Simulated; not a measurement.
Reactions of C2H6AlNOSi, SMILES `C=N[SiH]1[CH2][Al]1[OH]`.

Calculated with an electronic-structure code (gas phase, PBE0-D4/def2-TZVP geometries, no zero-point term in ΔE). CCSD(T)/CBS is the MP2 limit (def2-TZVPP, def2-QZVPP) plus CCSD(T) − MP2 in def2-TZVPP, frozen cores. This one scheme is used for every species, atoms too. Functionals use def2-TZVPP. Open shells (•) are unrestricted, without spin–orbit coupling. Spin–orbit coupling would lower the free atoms: a little for Al, C, O, Si. Each species was taken in one conformer, which may not be the lowest.

| reaction | ωB97M-V (kJ/mol) |
| --- | --- |
| `C=N[SiH]1[CH2][Al]1[OH]` → Al• + 2 C• + 6 H• + N• + O• + Si• | 4433 |
| `C=N[SiH]1[CH2][Al]1[OH]` → `O=[CH][Al]1[NH][CH]1[SiH3]` | 211 |
| `C=N[SiH]1[CH2][Al]1[OH]` → `OC1=[C]([AlH2])[SiH2]N1` | 48 |
| `C=N[SiH]1[CH2][Al]1[OH]` → `OC1=NC[SiH]1[AlH2]` | 173 |

Task: Give the CCSD(T)/CBS values in the same order. (Best estimate.)

Result: The calculation gave: 4422, 219, 63, 178 kJ/mol.

Largest T1 diagnostic: 0.018, for Al•.

Wall times of runs on species here (12 atoms): PBE0-D4/def2-TZVPP single point (4 runs), 3.1 to 4.6 s each; CCSD(T)/def2-TZVPP single point (4 runs), 2.6 to 5.4 min each. They ran on 4 threads of various Arm Neoverse and Intel Xeon processors. The hosts were shared, so the times are rough. The program was a development build.
